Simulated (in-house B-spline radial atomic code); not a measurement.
## Ionising the rutherfordium ion Rf³⁺ with different functionals

Computed with a radial B-spline atomic code at the basis-set limit: scalar-relativistic (spin-free X2C) Hamiltonian, Fermi nucleus of rms radius 5.95324 fm, spin-polarised at highest spin, spherical fractional occupations for the functionals, and exact exchange of hybrids averaged over the configuration. The ionisation energy is the difference of two self-consistent energies, [Rn] 5f14 7s1 → [Rn] 5f14, without Breit or QED terms; ε is the level of the shell that loses the electron (its least bound occupied spin orbital). There is no spin-orbit coupling in this Hamiltonian.

```
   method                    rung  ΔSCF (eV)  -ε(7s) (eV)
     PBE0           global hybrid      31.81        29.02
    B3LYP           global hybrid      32.20        29.09
    TPSSh           global hybrid      31.59        28.35
BHandHLYP           global hybrid      31.77        29.79
  r2SCAN0           global hybrid      31.51        29.12
    B97-1           global hybrid      31.56        28.58
    HSE06  range-separated hybrid      31.85        28.72
    wB97X  range-separated hybrid      31.28        31.00
CAM-B3LYP  range-separated hybrid      32.16        30.48
  LC-wPBE  range-separated hybrid      31.70        31.49
```

Q: Among the functionals, which spreads more, the ΔSCF values or the orbital energies?

A: The orbital energies: ΔSCF values span about 0.92 eV and the orbital energies 3.14 eV.

Q: How do they compare with the NIST value?

A: NIST lists 31.87 eV ± 0.04 (tabulated theory, ground level to ground level). Errors run from -0.59 to +0.33 eV; HSE06 is closest (-0.02 eV), but part of that can be cancellation, since the calculations leave out Breit-QED terms.

Run times: 10 timed runs behind this took 1.3 to 11 s of wall time each (median 1.8 s), on one thread (processor not recorded).
